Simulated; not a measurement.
Species: the seaborgium ion Sg+. Configuration: [Rn] 5f14 6d3 7s1 7p1 (not the ground configuration).

Method: Dirac Kohn-Sham, OLYP, spin-unpolarised, spherical densities, point nucleus; open shells fill j = l - 1/2 first; computed with a radial shooting solver on a logarithmic mesh with Libxc functionals.

Energy parts (hartree):
part                        energy
total                  -40839.9763
kinetic                 55864.4238
electron-nucleus      -110852.7438
Hartree                 14790.8313
exchange-correlation     -642.4877

Orbitals (lengths in bohr, moments of r in powers of bohr):
| orbital | occ. | eigenvalue (hartree) | <r^4> | <r> | <1/r> |
|---|---|---|---|---|---|
| 1s1/2 | 2 | -6097.968 | 8.683e-08 | 0.01081 | 165.8 |
| 2s1/2 | 2 | -1207.384 | 0.00001085 | 0.04451 | 43.44 |
| 2p1/2 | 2 | -1167.900 | 5.908e-06 | 0.03520 | 43.13 |
| 2p3/2 | 4 | -874.1293 | 0.00001509 | 0.04757 | 26.91 |
| 3s1/2 | 2 | -318.3578 | 0.0003884 | 0.1172 | 15.37 |
| 3p1/2 | 2 | -300.7421 | 0.0003210 | 0.1092 | 15.21 |
| 3p3/2 | 4 | -230.5580 | 0.0006318 | 0.1313 | 10.88 |
| 3d3/2 | 4 | -204.9468 | 0.0003849 | 0.1122 | 10.79 |
| 3d5/2 | 6 | -192.1919 | 0.0004601 | 0.1184 | 10.08 |
| 4s1/2 | 2 | -88.07385 | 0.007411 | 0.2521 | 6.557 |
| 4p1/2 | 2 | -79.88984 | 0.007301 | 0.2486 | 6.420 |
| 4p3/2 | 4 | -60.32951 | 0.01317 | 0.2897 | 4.944 |
| 4d3/2 | 4 | -48.08501 | 0.01277 | 0.2819 | 4.776 |
| 4d5/2 | 6 | -44.76186 | 0.01480 | 0.2932 | 4.524 |
| 4f5/2 | 6 | -28.62618 | 0.01280 | 0.2736 | 4.301 |
| 4f7/2 | 8 | -27.67153 | 0.01372 | 0.2789 | 4.206 |
| 5s1/2 | 2 | -21.63031 | 0.1135 | 0.5050 | 3.002 |
| 5p1/2 | 2 | -18.15237 | 0.1282 | 0.5174 | 2.879 |
| 5p3/2 | 4 | -12.80904 | 0.2340 | 0.6016 | 2.306 |
| 5d3/2 | 4 | -7.88892 | 0.3341 | 0.6465 | 2.093 |
| 5d5/2 | 6 | -7.11539 | 0.3945 | 0.6736 | 1.989 |
| 5f5/2 | 6 | -1.51384 | 1.356 | 0.8505 | 1.545 |
| 5f7/2 | 8 | -1.37707 | 1.540 | 0.8743 | 1.501 |
| 6s1/2 | 2 | -3.69058 | 2.404 | 1.079 | 1.276 |
| 6p1/2 | 2 | -2.57188 | 3.561 | 1.178 | 1.151 |
| 6p3/2 | 4 | -1.63679 | 7.988 | 1.434 | 0.9058 |
| 6d3/2 | 3 | -0.48240 | 42.67 | 2.054 | 0.6259 |
| 6d5/2 | 0 | -0.42193 | 57.91 | 2.206 | 0.5806 |
| 7s1/2 | 1 | -0.52770 | 112.9 | 2.776 | 0.4578 |
| 7p1/2 | 1 | -0.32177 | 288.6 | 3.446 | 0.3658 |
| 7p3/2 | 0 | -0.23967 | 691.7 | 4.318 | 0.2881 |

The highest occupied level is 7p1/2 at -8.756 eV. The configuration is held as typed, so some empty levels lie below it. Summed over all electrons, <r^2> = 75.24 bohr^2, which gives a Langevin (diamagnetic) susceptibility term of -59.6 x 10^-6 cm^3/mol.

The calculation behind this took 0.29 s of wall time on one thread (processor not recorded).
